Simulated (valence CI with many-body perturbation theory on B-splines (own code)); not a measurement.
Values are calculated unless marked as measured or tabulated.
## Bh XCIII: magnetic and hyperfine properties of the levels

Level of theory: relativistic CI+MBPT: five valence electrons over a frozen Dirac-Fock core [Ne], radial functions for each j: 9 s, 9 p, 8 d, 6 f, 3 g, 1 h, with the one-electron correlation potential Σ1 (screened to all orders), the two-electron term Σ2, the three-electron term Σ3, Breit, model QED; selected single and double excitations, second order for the rest (own B-spline code, finite nucleus).

The last digits are not significant, and no measured levels were compared; by estimate large intervals hold to a few tenths of a per cent, small ones and those within an open d or f shell to about a per cent. Among the levels kept, up to 620 cm⁻¹ of a level comes from second order outside the variational space, and about a tenth of that is noise between levels of different J, which matters for small intervals.

A/g_I is the dipole constant over the nuclear g factor μ/I (μ in nuclear magnetons, uniformly magnetised nucleus), B/Q the quadrupole constant per barn. Both hold the static response of the core; the bare values leave it out. Large factors of s and p1/2 electrons are usually good to 5 to 10 %; those of open d and f shells near neutrality can be off by tens of per cent, and small factors of p3/2, d and f electrons come from cancelling terms and can be off by a factor of two or in sign, in half-filled shells by more. B is blank for J = 1/2, where it vanishes, and for nearly pure S terms. Energies count from the lowest level.

Levels are named by their leading jj configuration (3d3/2^4 stands for four electrons in 3d with j = 3/2), which in mixed levels can hold well under half, so a name can repeat and another be missing. Letters in brackets count levels of one name in rising energy.

| Level | E (Ry) | g | A/g_I (MHz) | A/g_I bare | B/Q (MHz/b) | B/Q bare |
| --- | --- | --- | --- | --- | --- | --- |
| (3s^2 3p1/2^2 3p3/2) J=3/2 | 0.00 | 1.308 | 788000 | 780000 | 1770000 | 1760000 |
| (3s^2 3p1/2^2 3d3/2) J=3/2 | 27.37 | 0.766 | 427000 | 447000 | 329000 | 336000 |
| (3s^2 3p1/2^2 3d5/2) J=5/2 | 61.54 | 1.173 | 157000 | 166000 | 289000 | 291000 |
| (3s^2 3p1/2 3p3/2^2) J=3/2 | 167.64 | 1.440 | -2920000 | -2880000 | 48100 | 47600 |
| (3s^2 3p1/2 3p3/2^2) J=5/2 | 168.81 | 1.166 | 4520000 | 4460000 | -2280 | -2230 |
| (3s^2 3p1/2 3p3/2^2) J=1/2 | 170.72 | 0.619 | 1.94e+07 | 1.91e+07 |  |  |
| (3s 3p1/2^2 3p3/2^2) J=5/2 | 191.40 | 1.410 | 9530000 | 9380000 | 163000 | 161000 |
| (3s^2 3p1/2 3p3/2 3d3/2) J=3/2 [a] | 193.61 | 1.064 | -4380000 | -4290000 | -290000 | -286000 |
| (3s^2 3p1/2 3p3/2 3d3/2) J=5/2 [a] | 194.41 | 0.957 | 3390000 | 3350000 | -105000 | -99200 |
| (3s^2 3p1/2 3p3/2 3d3/2) J=1/2 [a] | 194.57 | 0.959 | 2.88e+07 | 2.84e+07 |  |  |
| (3s^2 3p1/2 3p3/2 3d3/2) J=1/2 [b] | 195.18 | 1.155 | 1.66e+07 | 1.63e+07 |  |  |
| (3s^2 3p1/2 3p3/2 3d3/2) J=3/2 [b] | 195.33 | 0.948 | 2780000 | 2750000 | -762000 | -757000 |
| (3s^2 3p1/2 3p3/2 3d3/2) J=7/2 | 195.67 | 0.983 | 3290000 | 3260000 | 2090000 | 2080000 |
| (3s^2 3p1/2 3p3/2 3d3/2) J=5/2 [b] | 199.80 | 1.122 | -545000 | -524000 | 1860000 | 1850000 |
| (3s^2 3p1/2 3p3/2 3d3/2) J=1/2 [c] | 201.67 | 1.666 | 1.57e+07 | 1.55e+07 |  |  |
| (3s^2 3p1/2 3p3/2 3d3/2) J=3/2 [c] | 202.28 | 1.180 | -3250000 | -3180000 | 79200 | 75600 |
| (3s 3p1/2^2 3p3/2 3d3/2) J=5/2 [a] | 218.38 | 1.209 | 7930000 | 7810000 | 536000 | 529000 |
| (3s 3p1/2^2 3p3/2 3d3/2) J=3/2 [a] | 218.56 | 1.174 | 1950000 | 1930000 | 96400 | 90700 |
| (3s 3p1/2^2 3p3/2 3d3/2) J=1/2 [a] | 218.99 | 2.207 | 2.37e+07 | 2.33e+07 |  |  |
| (3s 3p1/2^2 3p3/2 3d3/2) J=7/2 | 219.74 | 1.182 | 7270000 | 7160000 | 2070000 | 2060000 |
| (3s 3p1/2^2 3p3/2 3d3/2) J=3/2 [b] | 221.41 | 1.011 | 5190000 | 5120000 | -832000 | -823000 |
| (3s^2 3p1/2 3d3/2^2) J=5/2 | 221.48 | 0.787 | 717000 | 730000 | 565000 | 563000 |
| (3s 3p1/2^2 3p3/2 3d3/2) J=1/2 [b] | 222.96 | 0.532 | 9680000 | 9550000 |  |  |
| (3s 3p1/2^2 3p3/2 3d3/2) J=5/2 [b] | 224.80 | 0.865 | -583000 | -552000 | 784000 | 783000 |
| (3s^2 3p1/2 3p3/2 3d5/2) J=7/2 [a] | 226.97 | 1.287 | -1710000 | -1680000 | 1910000 | 1900000 |
| (3s^2 3p1/2 3p3/2 3d5/2) J=9/2 | 228.29 | 1.156 | 2510000 | 2480000 | 2050000 | 2040000 |
| (3s^2 3p1/2 3p3/2 3d5/2) J=3/2 [a] | 228.63 | 1.297 | -3590000 | -3530000 | -716000 | -708000 |
| (3s^2 3p1/2 3p3/2 3d5/2) J=5/2 [a] | 229.04 | 1.081 | 3690000 | 3650000 | -1270000 | -1260000 |
| (3s^2 3p1/2 3d3/2^2) J=1/2 | 229.41 | 0.619 | 1.84e+07 | 1.81e+07 |  |  |
| (3s^2 3p1/2 3d3/2^2) J=3/2 | 230.19 | 0.805 | -3130000 | -3060000 | -174000 | -171000 |
| (3s^2 3p1/2 3p3/2 3d5/2) J=5/2 [b] | 230.74 | 1.282 | -1920000 | -1880000 | -86700 | -83900 |
| (3s^2 3p1/2 3p3/2 3d5/2) J=7/2 [b] | 231.25 | 1.120 | 3060000 | 3020000 | -186000 | -181000 |
| (3s^2 3p1/2 3p3/2 3d5/2) J=3/2 [b] | 232.35 | 0.922 | 6200000 | 6120000 | 174000 | 174000 |
| (3s^2 3p1/2 3p3/2 3d5/2) J=1/2 | 232.59 | 1.213 | -6540000 | -6430000 |  |  |
| (3s 3p1/2^2 3d3/2^2) J=3/2 | 246.63 | 0.501 | -8960000 | -8790000 | 3500 | 3850 |
| (3s 3p1/2^2 3d3/2^2) J=5/2 | 247.88 | 1.016 | 9790000 | 9650000 | -271 | -424 |
| (3s 3p1/2^2 3d3/2^2) J=1/2 | 250.54 | 2.055 | 4.73e+07 | 4.65e+07 |  |  |
| (3s 3p1/2^2 3p3/2 3d5/2) J=9/2 | 250.66 | 1.307 | 5620000 | 5530000 | 2040000 | 2030000 |
| (3s 3p1/2^2 3p3/2 3d5/2) J=5/2 | 252.85 | 1.335 | 8850000 | 8710000 | -996000 | -985000 |
| (3s 3p1/2^2 3p3/2 3d5/2) J=7/2 [a] | 253.65 | 1.254 | 3690000 | 3640000 | 790000 | 786000 |

Cost: the calculation behind this took 2.8 min (wall time) on one thread of Arm Neoverse V1. The host was shared, so the time is rough.
